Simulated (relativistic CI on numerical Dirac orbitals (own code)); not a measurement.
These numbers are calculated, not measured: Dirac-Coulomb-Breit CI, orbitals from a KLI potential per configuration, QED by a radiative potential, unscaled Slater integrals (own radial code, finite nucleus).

Configurations in the expansion (outside the closed core [Ne]): 3s²3p⁶3d⁹, 3s²3p⁵3d¹⁰, 3s3p⁶3d¹⁰, 3s²3p⁶3d⁸4s, 3s²3p⁶3d⁸4p, 3s²3p⁴3d¹⁰4s, 3s²3p⁶3d⁸4d, 3s²3p⁵3d⁹4s, 3s²3p⁶3d⁸4f, 3s²3p⁴3d¹⁰4p, 3s²3p⁴3d¹⁰4d, 3s²3p⁵3d⁹4p, 3s²3p⁶3d⁷4s², 3s3p⁵3d¹⁰4s, 3s²3p⁶3d⁷4s4p, 3s²3p⁵3d⁹4d, 3s3p⁵3d¹⁰4p, 3s²3p⁶3d⁸5s, 3s²3p⁵3d⁹4f, 3s3p⁶3d⁹4s, 3s²3p⁶3d⁷4s4d, 3s²3p⁶3d⁷4p², 3s3p⁵3d¹⁰4d, 3s²3p⁵3d⁸4s², 3s²3p⁶3d⁸5p, 3p⁶3d¹⁰4s, 3s²3p⁶3d⁷4p4d, 3s²3p⁶3d⁸5d, 3s3p⁶3d⁹4p, 3s²3p⁵3d⁸4s4p, 3s²3p⁶3d⁸5f, 3s²3p⁶3d⁸5g, 3p⁶3d¹⁰4p, 3s²3p⁶3d⁷4d², 3s²3p⁵3d⁸4s4d, 3s²3p⁵3d⁸4p². Levels of other configurations are missing.

At this charge energies of transitions that change n are usually good to better than 1 %, and those within a shell (Δn = 0) to a few per cent.

Outline of the computed level scheme of Cm LXX. Lowest level of each configuration: 3s²3p⁶3d⁹ ²D5/2 at 0.00 eV; 3s²3p⁵3d¹⁰ ²P°3/2 at 780.47 eV; 3s3p⁶3d¹⁰ ²S1/2 at 2316.07 eV; 3s²3p⁶3d⁸4s ⁴F9/2 at 3014.25 eV; 3s²3p⁶3d⁸4p ⁴D°7/2 at 3168.44 eV.

Some strong electric-dipole decays among the lowest 45 levels: 3s²3p⁶3d⁸4p ²D°3/2 → 3s²3p⁶3d⁹ ²D3/2 (5.2e+13 s⁻¹); 3s3p⁶3d¹⁰ ²S1/2 → 3s²3p⁵3d¹⁰ ²P°3/2 (4.6e+13 s⁻¹); 3s²3p⁵3d¹⁰ ²P°1/2 → 3s²3p⁶3d⁹ ²D3/2 (4.6e+13 s⁻¹); 3s²3p⁶3d⁸4p ²P°3/2 → 3s²3p⁶3d⁹ ²D5/2 (4.1e+13 s⁻¹); 3s²3p⁶3d⁸4p ²D°5/2 → 3s²3p⁶3d⁹ ²D5/2 (3.3e+13 s⁻¹); 3s²3p⁶3d⁸4p ²F°7/2 → 3s²3p⁶3d⁹ ²D5/2 (3.3e+13 s⁻¹); 3s²3p⁶3d⁸4p ²D°5/2 → 3s²3p⁶3d⁹ ²D5/2 (2.9e+13 s⁻¹); 3s²3p⁶3d⁸4p ⁴D°3/2 → 3s²3p⁶3d⁹ ²D5/2 (2.8e+13 s⁻¹).

LS names give the leading component of a level, which can be under half, so a name can repeat, a term be missing and a line seem to break the LS rules.

Time and hardware: the run behind this took 3.8 s of wall time on one thread (processor not recorded).
